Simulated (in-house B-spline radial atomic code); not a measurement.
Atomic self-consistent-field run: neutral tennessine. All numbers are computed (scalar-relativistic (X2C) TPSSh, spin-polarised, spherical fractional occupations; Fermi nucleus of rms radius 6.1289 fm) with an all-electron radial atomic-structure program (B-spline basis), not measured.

Command:
```bash
python run_scf.py task.json out
```
Settings (nuclear radius in fm, mass in u):
```
Z                117
configuration    [Rn] 5f14 6d10 7s2 7p5
hamiltonian      x2c
method           tpssh
spin_polarised   True
nucleus          fermi
rms_radius       6.1289
atomic_mass      294.21084
speed_of_light   137.035999084
```

Output (hartree, bohr):
```
 radial grid: 76 intervals, B-splines of order 8, outer radius 50 bohr

 iter        energy (Eh)    residual
    1      -53045.257869    1.88e-01
    2      -53045.269564    2.43e-03
    3      -53045.269639    8.34e-04
    4      -53045.269640    4.11e-04
    5      -53045.269641    4.30e-05
    6      -53045.269641    2.50e-05
    7      -53045.269641    1.72e-05
    8      -53045.269641    7.54e-06
    9      -53045.269641    1.78e-06
   10      -53045.269641    9.24e-07

 total energy                    -53045.26964
 kinetic                           79923.6172
 electron-nucleus                -150874.0406
 Hartree                           18691.2341
 exact exchange                      -77.0140
 exchange-correlation               -709.0663

 orbital      occ     eigenvalue          <r>       <r^2>       <1/r>       r_max
 1s up      1.000     -7935.1050   0.00789076 9.69636e-05      270.83    0.003466
 1s down    1.000     -7935.1044   0.00789076 9.69635e-05      270.83    0.003466
 2s up      1.000     -1652.1418     0.036403  0.00165081     68.9946     0.03096
 2s down    1.000     -1652.1417     0.036403  0.00165081     68.9946     0.03096
 2p up      3.000     -1223.3720    0.0378293  0.00178647     35.2674     0.02855
 2p down    3.000     -1223.3717    0.0378293  0.00178647     35.2673     0.02855
 3s up      1.000      -448.5995    0.0982449   0.0112412     22.5362     0.09166
 3s down    1.000      -448.5992    0.0982449   0.0112412     22.5362     0.09166
 3p up      3.000      -334.6681     0.108355   0.0137807     13.8693      0.1004
 3p down    3.000      -334.6678     0.108355   0.0137807     13.8693      0.1004
 3d up      5.000      -262.2372     0.102418   0.0122604     11.7025     0.08459
 3d down    5.000      -262.2370     0.102418   0.0122604     11.7025     0.08459
 4s up      1.000      -131.7564     0.211257   0.0506596     9.12477      0.2041
 4s down    1.000      -131.7560     0.211257   0.0506596     9.12475      0.2041
 4p up      3.000       -94.7645     0.238594   0.0648941     6.26684      0.2298
 4p down    3.000       -94.7641     0.238594   0.0648941     6.26683      0.2298
 4d up      5.000       -67.7001     0.249794   0.0717955     5.36021      0.2355
 4d down    5.000       -67.6998     0.249793   0.0717953     5.36022      0.2355
 5s up      1.000       -36.1182     0.415576    0.193445     4.07955       0.405
 5s down    1.000       -36.1175      0.41558    0.193448      4.0795       0.405
 5p up      3.000       -23.6170     0.481279    0.260105     2.98252      0.4651
 5p down    3.000       -23.6164     0.481278    0.260102     2.98249      0.4651
 4f up      7.000       -45.1087     0.236413   0.0642736      4.9395      0.1976
 4f down    7.000       -45.1083     0.236413   0.0642733     4.93951      0.1976
 5d up      5.000       -13.6956     0.544879    0.336009     2.48622      0.5148
 5d down    5.000       -13.6949     0.544859    0.335985     2.48631      0.5148
 6s up      1.000        -7.5860     0.826479    0.760415     1.81382      0.7879
 6s down    1.000        -7.5835     0.826566    0.760594     1.81369      0.7879
 6p up      3.000        -3.9496      1.01697     1.15468     1.32411      0.9471
 6p down    3.000        -3.9478      1.01692     1.15441     1.32396      0.9473
 5f up      7.000        -5.1810     0.626572    0.453022     2.06454      0.5566
 5f down    7.000        -5.1799     0.626541    0.452979     2.06466      0.5565
 6d up      5.000        -1.1644      1.35637     2.09076    0.959981       1.182
 6d down    5.000        -1.1595      1.35193     2.07517    0.962716       1.181
 7s up      1.000        -0.9248      1.89629     4.03122    0.707496       1.692
 7s down    1.000        -0.9050      1.88532     3.98446    0.712988       1.685
 7p up      3.000        -0.2562      2.79957      8.9343    0.452193       2.347
 7p down    2.000        -0.2238      2.83081     9.17836    0.448679       2.351

 Slater integrals (Eh)
   F0(7s up,7s up)               0.474743
   F0(7s up,7s down)             0.476093
   F0(7s up,7p up)               0.373280
   G1(7s up,7p up)               0.183761
   F0(7s up,7p down)             0.370900
   F0(7s down,7s down)           0.477457
   F0(7s down,7p up)             0.373838
   F0(7s down,7p down)           0.371450
   G1(7s down,7p down)           0.179862
   F0(7p up,7p up)               0.322771
   F2(7p up,7p up)               0.174521
   F0(7p up,7p down)             0.321112
   F2(7p up,7p down)             0.173165
   F0(7p down,7p down)           0.319473
   F2(7p down,7p down)           0.171839
```


Caution: exact exchange at fractional occupations of open shells leaves self-interaction of up to several eV.

One-electron X2C: radii and densities carry no picture-change correction, so inner-shell <1/r> comes out high (for 1s by about 2 % at Z = 33, 5 % at 54, 10 % at 75, 30 % at 118) and <r> low.

Run time: the calculation behind this took 0.85 s of wall time on one thread (processor not recorded).
